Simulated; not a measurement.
The radon ion Rn4+, 82 electrons, occupied as [Hg] 6p2 (the NIST ground configuration). Method: Dirac Kohn-Sham, exchange-only B88, spin-unpolarised, spherical densities, point nucleus; open shells fill j = l - 1/2 first; computed with a radial shooting solver on a logarithmic mesh with Libxc functionals.

Unscreened Slater integrals over Kohn-Sham orbitals (eV). Large and small components are both included. Empty in this configuration: 6p3/2.

F0(6p1/2,6p1/2): 12.419
F0(6p1/2,6s1/2): 13.090
G1(6p1/2,6s1/2): 8.9598
F0(6p1/2,5d5/2): 14.852
G3(6p1/2,5d5/2): 2.0331
F0(6p1/2,5d3/2): 14.928
G1(6p1/2,5d3/2): 2.1481
F0(6p1/2,6p3/2): 11.799
G2(6p1/2,6p3/2): 6.2758
F0(6s1/2,6s1/2): 13.931
F0(6s1/2,5d5/2): 16.292
G2(6s1/2,5d5/2): 3.2919
F0(6s1/2,5d3/2): 16.393
G2(6s1/2,5d3/2): 3.0004
F0(6s1/2,6p3/2): 12.335
G1(6s1/2,6p3/2): 7.5137
F0(5d5/2,5d5/2): 22.618
F2(5d5/2,5d5/2): 11.957
F4(5d5/2,5d5/2): 8.0747
F0(5d5/2,5d3/2): 22.961
F2(5d5/2,5d3/2): 12.126
G2(5d5/2,5d3/2): 12.100
G4(5d5/2,5d3/2): 8.1747
F0(5d5/2,6p3/2): 13.698
F2(5d5/2,6p3/2): 4.6106
G1(5d5/2,6p3/2): 1.5243
G3(5d5/2,6p3/2): 1.4137
F0(5d3/2,5d3/2): 23.325
F2(5d3/2,5d3/2): 12.327
F0(5d3/2,6p3/2): 13.759
F2(5d3/2,6p3/2): 4.4821
G1(5d3/2,6p3/2): 1.3730
G3(5d3/2,6p3/2): 1.3071
F0(6p3/2,6p3/2): 11.295
F2(6p3/2,6p3/2): 6.2394

Time and hardware: the calculation behind this needed 0.27 s of wall time on one thread (processor not recorded).
